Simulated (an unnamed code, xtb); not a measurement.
One start relaxed at several levels (xtb for GFN2-xTB, else the unnamed code in def2-TZVP; correlated levels with the program's default frozen cores; the unnamed code runs restricted): C2H6AlN, drawn as N/C=[CH]/[AlH2].

```xyz
10

C      0.6244    -0.3830     0.3308
C     -0.5713     0.0895    -0.0146
Al    -0.7737     1.4209    -1.4545
N      0.7563    -1.3470     1.3755
H      1.5149    -0.0383    -0.1810
H     -1.4661    -0.2497     0.4917
H     -2.2248     1.9641    -1.8405
H      0.5148     1.9539    -2.2329
H      1.7025    -1.7055     1.6319
H     -0.0773    -1.7050     1.8936
```
Charge 0, spin multiplicity 1.

MP2 started from a stationary point reached with B3LYP (VWN5)/def2-TZVP. The start has about Cs symmetry, which a relaxation tends to keep; saddle points are then followed down their imaginary modes, and whether a run stops on one can hang on numerical noise. Bonds are judged by distance (1.2 times the sum of covalent radii, 1.32 for bridging hydrogen, 1.5 where pieces are held stiffly; atoms across a flat four-ring of two O, N, S or halogen bridges, and doubly bridged s-block atoms, are not joined).

```tsv
level	first stationary point	lowering from it (kcal/mol)	final structure	point group	Al–C bonds (Å)	C–C bonds (Å)	C–N bonds (Å)	lowest mode (cm⁻¹)	rough cost (core-s, shared machine)
GFN2-xTB	minimum	0.0	same bonds	C1	1.951	1.350	1.369	101	-
PBE	first-order saddle, 185i cm⁻¹	0.0	same bonds	C1	1.914	1.364	1.368	143	300
B3LYP (VWN5)	first-order saddle, 196i cm⁻¹	0.0	same bonds	C1	1.908	1.355	1.366	150	500
MP2	first-order saddle, 290i cm⁻¹	0.2	same bonds	C1	1.913	1.358	1.371	145	1000 (from a pre-relaxed start)
```

The multiplicity was held at 1; other spin states were not compared, and one may lie lower.
GFN2-xTB: Another start of this set ends 28.4 kcal/mol lower at this level (C=C[NH][AlH2]; Cs).
GFN2-xTB: The run left the plane of its flat start without a push: numerical noise or an electronic solution of lower symmetry broke it.
PBE: Another start of this set ends 15.3 kcal/mol lower at this level ([CH2][CH][NH][AlH2]; Cs).
B3LYP (VWN5): Another start of this set ends 17.2 kcal/mol lower at this level (C=C[NH][AlH2]; Cs).
MP2: Another start of this set ends 18.3 kcal/mol lower at this level (C=C[NH][AlH2]; Cs).
